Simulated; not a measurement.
Cr4+, 20 electrons, occupied as [Ar] 3d2.

Method: non-relativistic Kohn-Sham, PBE, spin-unpolarised, spherical densities, point nucleus; computed with a radial shooting solver on a logarithmic mesh with Libxc functionals.

Energy parts (hartree):
total: -1040.26468
kinetic: 1039.47973
electron-nucleus: -2427.06720
Hartree: 393.85388
exchange-correlation: -46.53111

Orbitals (lengths in bohr, moments of r in powers of bohr):
orbital  occ.  eigenvalue (hartree)       <r^4>  <1/r>      <r>
1s          2             -216.6566  0.00007810  23.52  0.06419
2s          2             -26.49970     0.01869  4.979   0.2960
2p          6             -22.86208     0.01430  4.923   0.2610
3s          2              -4.82784       1.260  1.595   0.8824
3p          6              -3.79438       1.626  1.487   0.9193
3d          2              -2.14183       3.261  1.240    1.018

The highest occupied level is 3d at -58.282 eV. Virial ratio -V/T = 2.00076. The density falls to 0.001 e/bohr^3 at r = 2.54 bohr. The electron density at the nucleus is 9327 e/bohr^3. For comparison, the ionisation energy in NIST's Atomic Spectra Database is 69.46 eV (semi-empirical). In exact Kohn-Sham theory the highest level is minus the ionisation energy, but local and semilocal functionals leave it too shallow, through self-interaction and a potential that decays too fast; potentials with the right tail come closer. Summed over all electrons, <r^2> = 10.96 bohr^2, which gives a Langevin (diamagnetic) susceptibility term of -8.68 x 10^-6 cm^3/mol.

Beside tabulated values, note that spin-unpolarised runs miss the spin-polarisation part of the exchange energy of open shells.

Time and hardware: the calculation behind this took 0.06 s of wall time on one thread (processor not recorded).
